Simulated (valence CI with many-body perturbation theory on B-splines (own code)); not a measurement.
**Cm LXV: what the settings do**

Calculated by valence CI with perturbative core correlation (CI+MBPT): four valence electrons over a frozen Dirac-Fock core [Ar] 3d10, a basis of 6 s, 6 p, 5 d, 3 f, 1 g functions for each j, with the one-electron correlation potential Σ1 (screened to all orders), the two-electron term Σ2, the three-electron term Σ3, Breit, model QED; selected single and double excitations, second order for the rest, scaled by the run's own slope (own B-spline code, finite nucleus).

The last digits are not significant, and no measured levels were compared; by estimate large intervals hold to a few tenths of a per cent, small ones and those within an open d or f shell to about a per cent.

The reference run has the lowest level (4s^2 4p1/2^2) J=0 and an ionisation energy of 4793.27 eV. Its largest variational space holds 10000 state functions.

Levels are named by their leading jj configuration (3d3/2^4 stands for four electrons in 3d with j = 3/2), which in mixed levels can hold well under half, so a name can repeat and another be missing.

Changed runs:
A. highest l in the core sums 6 → 5
B. orbitals per symmetry with explicit Σ2 and valence Breit (the others get mean screening factors) 5 → 2
C. highest l with Σ1, explicit Σ2 and valence Breit (higher l get mean screening factors) 3 → 0
D. start configuration 4s2 4p2 → 4s4 (bad on purpose)

Excitation energies of the reference run in cm⁻¹, and shifts in cm⁻¹:

| Level | Reference | A | B | C |
| --- | --- | --- | --- | --- |
| (4s^2 4p1/2 4p3/2) J=1 | 3125040 | +43 | +54 | -3382 |
| (4s^2 4p1/2 4p3/2) J=2 | 3173800 | +42 | +44 | -1778 |
| (4s 4p1/2^2 4p3/2) J=2 | 4411030 | +84 | +23 | -10316 |
| (4s 4p1/2^2 4p3/2) J=1 | 4578180 | +76 | +42 | -5261 |
| (4s^2 4p1/2 4d3/2) J=2 | 5003250 | -85 | -8.5 | +55 |
| (4s^2 4p1/2 4d3/2) J=1 | 5230410 | -78 | +21 | +9200 |
| (4s^2 4p1/2 4d5/2) J=2 | 5756830 | -75 | +35 | +4291 |
| (4s^2 4p1/2 4d5/2) J=3 | 5769970 | -78 | +26 | +4500 |
| (4s 4p1/2^2 4d3/2) J=1 | 6303800 | -43 | +4.6 | -8613 |
| (4s^2 4p3/2^2) J=2 | 6336300 | +75 | +106 | -6361 |
| (4s 4p1/2^2 4d3/2) J=2 | 6352740 | -34 | +7.6 | -6999 |
| (4s^2 4p3/2^2) J=0 | 6444680 | +84 | +147 | -6119 |
| Ionisation energy (eV) | 4793.27 | +0.016 | +0.03 | +7.96 |

Run D: It gave no result: a shell was given more electrons than it holds. The program said: "a valence shell holds more than 4l+2 electrons".

Timing: 4 of the runs behind this took 16 to 29 s of wall time each, on one thread of Arm Neoverse V1. The hosts were shared, so the times are rough.
